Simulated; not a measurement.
Results of a calculation; reference values are marked as such.
Species: Rg I. Configuration: [Hg] 5f14 6p5 6d10 7s2 (a chosen configuration; the ground configuration is not known).

Level of theory: scalar-relativistic Kohn-Sham, r2SCAN, spin-unpolarised, spherical densities, finite nucleus; meta-GGA in the generalised Kohn-Sham scheme; Fermi nuclear charge, rms radius 6.05 fm (estimated from 0.836 A^(1/3) + 0.57 fm) (a radial shooting solver on a logarithmic mesh with Libxc functionals).

Energy parts (Ry):
total: -91570.4629
kinetic: 120236.5802
electron-nucleus: -243183.5244
Hartree: 32716.7190
exchange-correlation: -1340.2377

Orbitals (lengths in bohr, moments of r in powers of bohr; <r^-3> diverges for s and p1/2):
1s: occ. 2; eigenvalue (Ry) -13793.66; <1/r> 182.8
2s: occ. 2; eigenvalue (Ry) -2798.477; <1/r> 43.18
2p: occ. 6; eigenvalue (Ry) -2116.351; <r^-3> 111200; <1/r> 30.99
3s: occ. 2; eigenvalue (Ry) -749.2999; <1/r> 15.42
3p: occ. 6; eigenvalue (Ry) -566.6860; <r^-3> 29210; <1/r> 12.13
3d: occ. 10; eigenvalue (Ry) -453.2965; <r^-3> 2591; <1/r> 10.92
4s: occ. 2; eigenvalue (Ry) -213.3431; <1/r> 6.737
4p: occ. 6; eigenvalue (Ry) -154.1317; <r^-3> 8457; <1/r> 5.512
4d: occ. 10; eigenvalue (Ry) -110.7903; <r^-3> 707.2; <1/r> 4.929
4f: occ. 14; eigenvalue (Ry) -70.29812; <r^-3> 165.4; <1/r> 4.565
5s: occ. 2; eigenvalue (Ry) -54.69058; <1/r> 3.167
5p: occ. 6; eigenvalue (Ry) -35.20530; <r^-3> 2363; <1/r> 2.604
5d: occ. 10; eigenvalue (Ry) -19.47946; <r^-3> 174.9; <1/r> 2.226
5f: occ. 14; eigenvalue (Ry) -5.01288; <r^-3> 29.44; <1/r> 1.784
6s: occ. 2; eigenvalue (Ry) -9.64405; <1/r> 1.437
6p: occ. 5; eigenvalue (Ry) -4.44215; <r^-3> 460.7; <1/r> 1.101
6d: occ. 10; eigenvalue (Ry) -0.61420; <r^-3> 18.46; <1/r> 0.7328
7s: occ. 2; eigenvalue (Ry) -0.69267; <1/r> 0.5155

The highest occupied level is 6d at -8.357 eV. Summed over all electrons, <r^2> = 78.85 bohr^2, which gives a Langevin (diamagnetic) susceptibility term of -62.4 x 10^-6 cm^3/mol. The electron density at the nucleus is 3.695e+07 e/bohr^3 (large components only). The density falls to 0.001 e/bohr^3 at r = 4.31 bohr.

Timing: the run behind this needed 0.16 s of wall time on one thread of Arm Neoverse V2. The host was shared, so the time is rough.
